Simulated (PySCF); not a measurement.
NMR problem set

Theoretical values (PySCF 2.14.0 with density-fitted response routines): geometry: GFN2-xTB, shielding tensors at PBE0/pcSseg-1 (GIAO). Single conformer, non-relativistic Hamiltonian, in vacuum, rapidly exchanging positions averaged.

Scale: ¹H (σ = 31.72 ppm), ¹³C (σ = 186.93 ppm) against TMS (reference shieldings calculated alike). Splittings of carbon signals by F and P are missing where no couplings were computed. Where no couplings were computed, multiplicities follow the n + 1 count of equivalent neighbours, and m marks all less simple cases (inequivalent or close neighbours, rings, F or P nearby). Shifts are as computed. Against solution values, carbons near 30 ppm lie about +3 ppm off and those near 130 ppm about +5 ppm (rms about the fit 2.1 ppm; single classes can miss by 10 ppm). Of 1328 compounds with measured shifts, 309 miss one by over three times the rms of a fit or turn the order of signals round; such compounds aren't used in these exercises. Signals without a measured value on file couldn't be tested in this way; 1H shifts scatter by 0.2 ppm about their fit, and single ones miss by 0.5 ppm. OH and NH positions are gas-phase values without hydrogen bonding to other molecules.

Q: C4H2F3N3O. ¹H NMR (400 MHz, computed): δ 10.67 (br s, 1H), 8.22 (s, 1H). ¹³C{¹H} NMR (computed): δ 180.2 (C), 160.7 (C), 146.4 (CH), 126.2 (C). Identify the compound.

A: `InChI=1S/C4H2F3N3O/c5-4(6,7)2(11)3-8-1-9-10-3/h1H,(H,8,9,10)`. The formula gives 4 degrees of unsaturation (1 ring in the answer). 4 carbon signals for 4 carbons: no two carbons are equivalent. Carbon types of the structure: 3 × C, 1 × CH, leaving 1 H on heteroatoms. δC 180.2: ketone carbonyl carbon; low-lying n→π* states of the double bond to the heteroatom give a large paramagnetic term (-237 ppm). δC 146.4: aromatic CH between two ring heteroatoms. δC 126.2: CF3 carbon; 3 electronegative neighbours deshield it. δH 10.67: hydrogen on a pyrrole-type ring nitrogen; exchangeable; this is the value without hydrogen bonding to other molecules.

This is the structure that produced the data.

Q: C4H7N. ¹H NMR (400 MHz, computed): δ 5.23 (m, 1H), 4.88 (m, 2H), 3.43 (m, 2H), 0.60 (br s, 2H). ¹³C{¹H} NMR (computed): δ 220.3, 98.5, 77.5, 49.4. What is it?

A: SMILES C=C=CCN. Rings plus π bonds: 2 (no ring in the answer). 4 carbon signals for 4 carbons: no two carbons are equivalent. Carbon types of the structure: 1 × C, 1 × CH, 2 × CH2, leaving 2 H on heteroatoms. δC 220.3: central carbon of an allene; the central sp carbon of an allene is among the most deshielded carbons of hydrocarbons. δC 98.5, 77.5: terminal carbon of a cumulated C=C=C unit. δC 49.4: allylic sp3 CH2 bonded to N; pulled downfield by the heteroatom. δH 3.43: hydrogen on an allylic sp3 CH2 bonded to N; its carbon carries N, which withdraws density.

This is the structure that produced the data.

Cost: of two timed runs behind this (PBE0/pcSseg-1 NMR shielding; inputs of 12 to 13 atoms), the shorter took 8.7 s of wall time and the longer 37 s, on one thread of Arm Neoverse V1 or Intel Xeon Platinum 8488C. The hosts were shared with other jobs, which can slow a run.
